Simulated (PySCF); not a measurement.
PtCp(CN)(PH3), C6H8NPPt (singlet state).
Bonds: Pt1–C2, Pt1–C3, Pt1–C4, Pt1–C5, Pt1–C6, Pt1–C12, Pt1–P14, C2–C3, C2–C6, C3–C4, C4–C5, C5–C6, C12–N13. Hydrogens: H7 on C2; H8 on C3; H9 on C4; H10 on C5; H11 on C6; H15, H16, H17 on P14.

Computed, not measured: PySCF 2.14.0, PBE0-D3(BJ)/def2-SVP geometry optimisation, gas phase, def2 core potentials past Kr.

**Question.** List the bond lengths, angles and torsions at this level.

**Answer.** 
```json
{"bond": "Pt1–C2", "length (bohr)": "4.273"}
{"bond": "Pt1–C3", "length (bohr)": "4.558"}
{"bond": "Pt1–C4", "length (bohr)": "4.633"}
{"bond": "Pt1–C5", "length (bohr)": "4.359"}
{"bond": "Pt1–C6", "length (bohr)": "4.397"}
{"bond": "Pt1–C12", "length (bohr)": "3.685"}
{"bond": "Pt1–P14", "length (bohr)": "4.197"}
{"bond": "C2–C3, C4–C5", "length (bohr)": "2.743"}
{"bond": "C2–C6, C5–C6", "length (bohr)": "2.687"}
{"bond": "C2–H7 and 4 like bonds", "length (bohr)": "2.058"}
{"bond": "C3–C4", "length (bohr)": "2.631"}
{"bond": "C12–N13", "length (bohr)": "2.202"}
{"bond": "P14–H15, P14–H16, P14–H17", "length (bohr)": "2.680"}
```

Bonds in one row agree within 0.02 bohr and their mean is given. A selection of angles:
```json
{"angle": "C2–Pt1–C3", "degrees": "36.1"}
{"angle": "C2–Pt1–C4", "degrees": "58.3"}
{"angle": "C2–Pt1–C5", "degrees": "59.8"}
{"angle": "C2–Pt1–C12", "degrees": "102.4"}
{"angle": "C2–Pt1–P14", "degrees": "167.8"}
{"angle": "C3–Pt1–C4", "degrees": "33.3"}
{"angle": "C3–Pt1–C12", "degrees": "109.3"}
{"angle": "C3–Pt1–P14", "degrees": "146.8"}
{"angle": "C4–Pt1–C12", "degrees": "139.1"}
{"angle": "C4–Pt1–P14", "degrees": "118.4"}
{"angle": "C5–Pt1–C12", "degrees": "162.2"}
{"angle": "C5–Pt1–P14", "degrees": "110.1"}
{"angle": "C6–Pt1–C12", "degrees": "128.3"}
{"angle": "C6–Pt1–P14", "degrees": "131.8"}
{"angle": "C12–Pt1–P14", "degrees": "87.2"}
{"angle": "Pt1–C2–C3", "degrees": "77.6"}
{"angle": "Pt1–C2–C6", "degrees": "74.5"}
{"angle": "C3–C2–C6", "degrees": "108.4"}
{"angle": "Pt1–C3–C2", "degrees": "66.3"}
{"angle": "Pt1–C3–C4", "degrees": "74.9"}
{"angle": "Pt1–C4–C3", "degrees": "71.8"}
{"angle": "Pt1–C4–C5", "degrees": "66.9"}
{"angle": "C4–C5–C6", "degrees": "108.6"}
{"angle": "Pt1–C6–C2", "degrees": "69.5"}
{"angle": "Pt1–C12–N13", "degrees": "179.6"}
```

Torsions: C2–Pt1–C4–C3 -38° (synclinal); C2–Pt1–C5–C4 -77° (synclinal). The mirror-image conformer, all signs reversed, is as good.

The C–C distances run from 1.392 Å (C3–C4) to 1.455 Å (C2–C3), a spread of 0.063 Å. The C–Pt distances run from 1.950 Å (Pt1–C12) to 2.452 Å (Pt1–C4), a spread of 0.502 Å. P14 (phosphorus bonded to Pt and 3 H) is distorted tetrahedral (angles from 98.6° to 119.2°). Pt1 (platinum bonded to 6 C and P) has angles from 33.3° to 167.8°.

Point group: C1 (no symmetry element, even within 0.4 Å). No frequency check.

Time and hardware: the PBE0-D3(BJ)/def2-SVP geometry optimisation behind this (17 atoms in its input) took 8.8 min on one thread of Intel Xeon Platinum 8581C, with a peak memory of 0.87 GiB. The host was shared with other jobs, which can slow a run.
